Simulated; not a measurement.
Reaction (redistribution): `BC([SiH3])Cl` + `F[SiH2]N[SiH3]` → `B[SiH2]N[SiH3]` + `FC([SiH3])Cl`

Program: an electronic-structure code. Geometries: PBE0-D4/def2-TZVP. ΔE: electronic, gas phase. CCSD(T)/CBS is the MP2 limit (def2-TZVPP, def2-QZVPP) plus CCSD(T) − MP2 in def2-TZVPP, frozen cores. This one scheme is used for every species. DFT in def2-TZVPP. One conformer a species, not always the lowest.

Question: Is it downhill or uphill in electronic energy at CCSD(T)/CBS, and by how much? (Best estimate.)

Answer: Computed: Uphill: ΔE = +71.3 kcal/mol.

Question: What do these levels give: ωB97X-V, ωB97M-V, BLYP, PBE0, MP2/def2-TZVPP, HF/def2-QZVPP? (Best estimate.)

Answer: The calculation gave: ωB97X-V 67.7, ωB97M-V 70.3, BLYP 65.6, PBE0 67.0, MP2/def2-TZVPP 74.7, HF/def2-QZVPP 70.8 kcal/mol.

Largest T1 diagnostic among the species: 0.011.

At CCSD(T), def2-SVP lies −5.8 kcal/mol from the extrapolated value and def2-TZVPP −1.1 kcal/mol. From BLYP to BHLYP (50 % exact exchange), in def2-TZVPP and without D4, ΔE moves by +4.8 kcal/mol. Leaving LDA and LC-ωPBE aside and taking each functional with its dispersion term where it has one, the values, not all of them listed here, spread over 6.6 kcal/mol, from revPBE-D4 to PBE-QIDH. LDA lies +2.4 kcal/mol from PBE without D4.

Wall times of runs on species here (8 to 12 atoms): revPBE-D4/def2-TZVPP single point (4 runs), 2 to 4.8 s each on 2 to 4 threads; PBE0-D4/def2-TZVP vibrational analysis (4 runs), 46 s to 4.4 min each on 2 to 4 threads, plus one NVIDIA H100 GPU for one of the runs. They ran on various AMD EPYC and Intel Xeon processors (where recorded). Some hosts and some GPUs were shared, and the program was a development build.
